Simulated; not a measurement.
The gradient vanishes at this geometry of [YF2]+ (point group C2v).

```xyz
3

Y     -0.2049    -0.6234     0.3359
F     -1.1990     0.2689    -1.0413
F      1.4040     0.3546     0.7053
```
Charge +1, spin multiplicity 1.

Task: Is this stationary point a minimum or a saddle point for PBE/def2-TZVP with def2 ECPs, restricted? Give the evidence from the Hessian.

Result: Minimum. Modes (cm⁻¹): 151, 662, 671.
